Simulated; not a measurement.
Question: The mean radii <r> (bohr) of the occupied orbitals of an atom or ion are listed with their occupations. Calculated with a radial shooting solver on a logarithmic mesh with Libxc functionals: scalar-relativistic Kohn-Sham, LDA (Slater exchange, Perdew-Wang correlation), spin-polarised, spherical densities, finite nucleus; Fermi nuclear charge, rms radius of each element as measured or else 0.836 A^(1/3) + 0.57 fm.

| orbital | occ. | <r> |
|---|---|---|
| 1s up | 1 | 0.01087 |
| 1s down | 1 | 0.01087 |
| 2s up | 1 | 0.04519 |
| 2s down | 1 | 0.04519 |
| 2p up | 3 | 0.04404 |
| 2p down | 3 | 0.04404 |
| 3s up | 1 | 0.1114 |
| 3s down | 1 | 0.1114 |
| 3p up | 1 | 0.1161 |

Name the element and its charge. Open shells, if any, are filled with parallel spins first.

Answer: Z = 106, seaborgium, charge +93: Sg93+ in [Ne] 3s2 3p1. The 1s radius gives Z: for a bare nucleus <r> = (2 gamma + 1)/(2Z) with gamma = sqrt(1 - (Z/c)^2), 0.0107 bohr for Z = 106, and screening makes it slightly larger (0.01087 here). The occupations add up to 13, and the charge is Z minus that.

Time and hardware: the run behind this needed 0.16 s of wall time on one thread (processor not recorded).
